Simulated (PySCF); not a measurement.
An excited-state job on `C#CC1=C(F)C=CS1(=O)=O`.

Computed with TDDFT CAM-B3LYP/def2-SVPD, vertical, gas phase, core orbitals frozen in the response (PySCF 2.14.0, density-fitted response routines). Geometry: PBE0-D3(BJ)/def2-SVP. The command runs a driver script over a list of jobs; the input below is this job's line of settings and its coordinates in Å.

Command:
```bash
OMP_NUM_THREADS=1 python probes_run.py task.json out
```

Input:
```
{"job": {"kind": "uv", "xc": "CAM-B3LYP", "basis": "def2-SVPD", "dynamic": true, "nstates": 6, "ntriplets": 0}, "charge": 0, "multiplicity": 1}
C      3.188087     0.141893     0.184830
C      1.978842     0.210655     0.104308
C      0.582207     0.220044     0.017128
C     -0.301069     1.225754    -0.144443
F      0.017333     2.494396    -0.256674
C     -1.714422     0.844464    -0.198247
C     -1.921225    -0.471248    -0.075961
S     -0.365807    -1.322600     0.115384
O     -0.270745    -1.883773     1.452618
O     -0.100955    -2.138650    -1.057462
H      4.259724     0.096940     0.254388
H     -2.492496     1.598736    -0.327254
H     -2.854310    -1.034503    -0.079918
```

Output:
```
coarse grid: 13264 points
cycle   1  E = -877.6298323218  dE =  2.754e+00  |g| = 1.246e+00  |ddm| = 1.544e+01
cycle   2  E = -876.9640576641  dE =  6.658e-01  |g| = 2.252e+00  |ddm| = 4.876e+00
cycle   3  E = -877.9458962958  dE = -9.818e-01  |g| = 1.643e-01  |ddm| = 3.532e+00
cycle   4  E = -877.9501719122  dE = -4.276e-03  |g| = 1.043e-01  |ddm| = 5.380e-01
cycle   5  E = -877.9524355668  dE = -2.264e-03  |g| = 3.699e-02  |ddm| = 2.874e-01
cycle   6  E = -877.9527617231  dE = -3.262e-04  |g| = 7.234e-03  |ddm| = 1.033e-01
cycle   7  E = -877.9527767113  dE = -1.499e-05  |g| = 2.926e-03  |ddm| = 2.538e-02
cycle   8  E = -877.9527789477  dE = -2.236e-06  |g| = 9.288e-04  |ddm| = 6.855e-03
final grid: 129136 points
cycle   9  E = -878.0854739016  dE = -2.990e-05  |g| = 4.029e-03  |ddm| = 1.649e-01
cycle  10  E = -878.0854725472  dE =  1.354e-06  |g| = 5.120e-03  |ddm| = 1.551e-02
cycle  11  E = -878.0854771060  dE = -4.559e-06  |g| = 5.960e-04  |ddm| = 6.746e-03
cycle  12  E = -878.0854771681  dE = -6.204e-08  |g| = 2.587e-04  |ddm| = 1.518e-03
cycle  13  E = -878.0854771821  dE = -1.404e-08  |g| = 1.156e-04  |ddm| = 6.002e-04
cycle  14  E = -878.0854771856  dE = -3.457e-09  |g| = 2.429e-05  |ddm| = 2.653e-04
cycle  15  E = -878.0854771858  dE = -2.235e-10  |g| = 1.305e-05  |ddm| = 7.364e-05
converged SCF energy = -878.0854771858

Static polarisability (au): isotropic 96.341, principal 63.551 94.476 130.995

Singlet excitations
state   eV       nm        f      main configurations
  1   3.8463    322.3   0.12014   H->L 0.94
  2   4.4582    278.1   0.00019   H-1->L 0.93
  3   5.4566    227.2   0.00016   H->L+1 0.59, H-4->L 0.28
  4   5.4946    225.6   0.00027   H-4->L 0.60, H->L+1 0.30
  5   5.6057    221.2   0.05316   H-2->L 0.89
  6   5.7579    215.3   0.03631   H-3->L 0.77
```

The SCF starts on a coarse grid where the log names one; the energy can jump when the final grid takes over, and dE then counts from the start density on the new grid. H and L stand for HOMO and LUMO; the number after each pair is its weight.

Q: Give the mean polarisability as a volume in Å³, and the ratio of the largest to the smallest principal value.

A: 96.341 au × 0.148185 = 14.28 Å³; 130.995/63.551 = 2.06.

Q: How does the lowest singlet excitation compare with the HOMO–LUMO gap?

A: HOMO -8.70 eV and LUMO -2.01 eV give a gap of 6.69 eV; S1 at 3.85 eV lies 2.84 eV below it.

In short: HOMO -8.70 eV, LUMO -2.01 eV; lowest singlet 3.85 eV; mean polarisability 96.3 au.

Q: How long does this job take on one thread of an Arm Neoverse N1, shared host with 64 logical CPUs at a one-minute load of 59? And the peak memory of the process?

A: About 2.2 min, with 1.2 GiB resident at the peak, the Python interpreter and its libraries included.
Labels such as C1 count atoms from 1, the log's own numbers from 0.
